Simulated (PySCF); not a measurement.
```xyz
15

N      2.7958     0.2562     0.1698
C      2.0206    -0.4026    -0.6475
C      0.5977    -0.2311    -0.3456
C     -0.2482    -1.3524    -0.3962
C     -1.6018    -1.2338    -0.1022
C     -2.1509     0.0166     0.1901
C     -1.3331     1.1457     0.2016
C      0.0317     1.0232    -0.0472
H      2.4621     0.8033     0.9767
H      3.8032     0.2539     0.0393
H      0.1845    -2.3183    -0.6672
H     -2.2422    -2.1192    -0.1235
H     -3.2204     0.1124     0.3923
H     -1.7623     2.1295     0.4085
H      0.6633     1.9167    -0.0490
```

Charge 0, multiplicity 1.

Give the Mulliken and meta-Löwdin atomic charges from PBE0-D4/def2-TZVP // PBE0-D4/def2-SVP (PySCF).


```
atom  Mulliken (e)  meta-Löwdin (e)
----  ------------  ---------------
N1           -0.30            -0.27
C2           -0.21            -0.17
C3            0.24            -0.01
C4           -0.22            -0.11
C5           -0.09            -0.12
C6           -0.13            -0.12
C7           -0.11            -0.12
C8           -0.26            -0.14
H9            0.21             0.20
H10           0.26             0.26
H11           0.13             0.13
H12           0.12             0.12
H13           0.12             0.12
H14           0.12             0.12
H15           0.13             0.11
```
